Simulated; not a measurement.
Hs V, 104 electrons, occupied as [Xe] 4f14 5d10 5f14 6s1 6p6 6d4 7s1 (not the ground configuration). Method: non-relativistic Kohn-Sham, SCAN, spin-polarised, spherical densities, point nucleus; open shells are filled with parallel spins first (spin-orbit coupling, left out, can overturn this in heavy ions); meta-GGA in the generalised Kohn-Sham scheme; relativity is left out, which matters for an element this heavy; computed with a radial shooting solver on a logarithmic mesh with Libxc functionals.

X-ray form factor f0, the Fourier transform of the density (f0(0) = 104):

sin(theta)/lambda (1/angstrom),f0 (electrons)
0.05,103.014
0.1,100.271
0.15,96.292
0.2,91.655
0.25,86.810
0.3,82.035
0.4,73.204
0.5,65.575
0.6,59.079
0.8,48.776
1,41.288
1.25,34.771
1.5,29.927
2,21.981

The run behind this took 0.37 s of wall time on one thread (processor not recorded).
